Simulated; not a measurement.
Reaction (substitution at a C–C bond): `CCSC` + `[O]=[Mo](=[O])([OH])[F]` → `C[O][Mo](=[O])(=[O])[F]` + `CSC`

Program: an electronic-structure code. Geometries: PBE0-D4/def2-TZVP. ΔE: electronic, gas phase. CCSD(T)/CBS adds triple-zeta CCSD(T) − MP2 to the extrapolated MP2 energy (def2 sets, frozen cores). DFT in def2-TZVPP. def2 core potentials past Kr. For Mo outer-core shells are correlated without core-valence functions, which leaves a few kJ/mol of doubt a bond. One conformer a species, not always the lowest.

`CCSC`:

Z-matrix (Å, degrees):
```
C
C 1 1.516
H 1 1.092 2 111.5
H 1 1.094 2 110.5 3 119.5
H 1 1.091 2 110.8 3 -120.3
S 2 1.805 1 114.8 3 62.9
H 2 1.094 1 111.2 3 -60.8
H 2 1.093 1 110.6 3 -179.4
C 6 1.797 2 100.6 1 -68.9
H 9 1.092 6 111.0 2 -57.6
H 9 1.090 6 106.8 2 -175.7
H 9 1.091 6 112.1 2 65.7
```

`[O]=[Mo](=[O])([OH])[F]`:

```xyz
6

O     0.376    1.553    1.085
Mo    0.374    0.196    0.114
O     0.921   -1.090    1.028
O    -1.365   -0.127   -0.460
F     1.491    0.453   -1.330
H    -1.797   -0.985   -0.437
```

`C[O][Mo](=[O])(=[O])[F]`:

```xyz
9

C    -0.768    1.329   -0.293
O    -0.181    0.354    0.540
Mo    0.700   -1.246    0.350
O     0.708   -1.663   -1.270
O    -0.126   -2.437    1.187
F     2.431   -1.100    0.984
H    -1.842    1.360   -0.100
H    -0.591    1.102   -1.347
H    -0.331    2.301   -0.051
```

`CSC`:

Z-matrix (Å, degrees):
```
C
S 1 1.795
H 1 1.090 2 107.2
H 1 1.092 2 111.2 3 118.7
H 1 1.092 2 111.2 3 -118.7
C 2 1.795 1 99.4 3 -180.0
H 6 1.092 2 111.2 1 61.3
H 6 1.090 2 107.2 1 -180.0
H 6 1.092 2 111.2 1 -61.3
```

```json
{"species": "`CCSC`", "CAM-B3LYP-D4 energy (Eh)": "-517.32762"}
{"species": "`[O]=[Mo](=[O])([OH])[F]`", "CAM-B3LYP-D4 energy (Eh)": "-394.52593"}
{"species": "`C[O][Mo](=[O])(=[O])[F]`", "CAM-B3LYP-D4 energy (Eh)": "-433.81851"}
{"species": "`CSC`", "CAM-B3LYP-D4 energy (Eh)": "-478.02074"}
```

Problem. Work out ΔE.

Solution. ΔE = (-433.81851) + (-478.02074) − (-517.32762) − (-394.52593) = 0.01430 Eh = +0.39 eV. CCSD(T)/CBS gives +0.47 eV.

Largest T1 diagnostic among the species: 0.025, so the coupled-cluster value is less sure than usual.

At CCSD(T), def2-SVP lies −0.12 eV from the extrapolated value and def2-TZVPP −0.03 eV. In def2-TZVPP, CCSD(T) changes the Hartree–Fock value by +0.10 eV (the triples alone add −0.00 eV) and MP2 changes it by +0.14 eV.

Wall-clock times of runs on species here (6 to 12 atoms): CAM-B3LYP-D4/def2-TZVPP single point (4 runs), 2.3 to 4.1 s each; PBE0-D4/def2-TZVPP single point (4 runs), 2 to 6 s each; B3LYP-D4/def2-TZVPP single point (4 runs), 2.7 to 5.5 s each; PBE0-D4/def2-TZVP relaxation (4 runs), 11 to 48 s each; PBE0-D4/def2-TZVP vibrational analysis (4 runs), 67 s to 2.7 min each; CCSD(T)/def2-TZVPP single point (4 runs), 27 s to 8.4 min each. They ran on 2 to 4 threads of various Arm Neoverse and Intel Xeon processors (where recorded). Some hosts were shared with other jobs. The program was a development build.
